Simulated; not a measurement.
`C[SiH2]BS` + `[NH2][ZnH]` → `C[SiH2][NH][ZnH]` + `BS` at 600 K and 1 bar (cleavage of the Si–B bond).

Calculated with an electronic-structure code (gas phase, PBE0-D4/def2-TZVP geometries, no zero-point term in ΔE). CCSD(T)/CBS is the MP2 limit (def2-TZVPP, def2-QZVPP) plus CCSD(T) − MP2 in def2-TZVPP, frozen cores. This one scheme is used for every species. Scalar relativity is left out up to krypton. One conformer a species, not always the lowest.

```json
{"species": "`C[SiH2]BS`", "CCSD(T)/CBS energy (Eh)": "-753.93389", "H − E (kJ/mol)": "263.6", "S (J/(mol·K))": "442.4"}
{"species": "`[NH2][ZnH]`", "CCSD(T)/CBS energy (Eh)": "-1834.88092", "H − E (kJ/mol)": "113.5", "S (J/(mol·K))": "307.4"}
{"species": "`C[SiH2][NH][ZnH]`", "CCSD(T)/CBS energy (Eh)": "-2164.46335", "H − E (kJ/mol)": "263.6", "S (J/(mol·K))": "454.8"}
{"species": "`BS`", "CCSD(T)/CBS energy (Eh)": "-424.38198", "H − E (kJ/mol)": "108.7", "S (J/(mol·K))": "286.1"}
```

H − E and S are ideal-gas, rigid-rotor, harmonic terms from PBE0-D4/def2-TZVP, for one conformer and one mirror image of each species. 1 Eh = 2625.50 kJ/mol, R = 8.31446 J/(mol·K).

Question: By hand: ΔE, ΔH, ΔS and ΔG.

Answer: ΔE = (-2164.46335) + (-424.38198) − (-753.93389) − (-1834.88092) = -0.03052 Eh = -80.1 kJ/mol. Δ(H − E) = 263.6 + 108.7 − 263.6 − 113.5 = -4.8, so ΔH = -84.9 kJ/mol. ΔS = 454.8 + 286.1 − 442.4 − 307.4 = -8.9 J/(mol·K). ΔG = -84.9 − 600 × (-8.9)/1000 = -79.6 kJ/mol.

Question: By hand: the equilibrium constant, and the temperature at which ΔG would vanish if ΔH and ΔS stayed fixed.

Answer: log₁₀ K = −ΔG/(RT ln 10) = 6.9. ΔG = 0 at ΔH/ΔS = 9539 K, far beyond where these terms or the molecules hold.

The number of gas molecules stays the same, so ΔS is small and ΔH decides. A doubt of 5 kJ/mol in ΔE shifts log₁₀ K by 0.4 here. Other conformers and mirror images would add mixing entropy, several J/(mol·K) or more a flexible species. Modes under 60 cm⁻¹, often nearly free rotors, make the harmonic entropy too high. These are equilibria of isolated gas molecules and say nothing of rates. Largest T1 diagnostic: 0.016 (customary marks: 0.02 for closed shells, 0.045 for open ones).

Wall times of runs on species here (5 to 11 atoms): PBE0-D4/def2-TZVPP single point (4 runs), 0.55 to 3.1 s each on 2 to 4 threads; CCSD(T)/def2-QZVPP single point, 12 s on 2 threads; PBE0-D4/def2-TZVP relaxation (4 runs), 4.1 to 52 s each on 2 to 4 threads; MP2/def2-QZVPP single point, 21 s on 2 threads; PBE0-D4/def2-TZVP vibrational analysis (4 runs), 8 s to 2.6 min each on 2 to 4 threads; CCSD(T)/def2-TZVPP single point (2 runs), 1.5 s to 4.4 min each on 2 threads. They ran on various AMD EPYC and Intel Xeon processors (where recorded). Some hosts were shared, and the program was a development build.
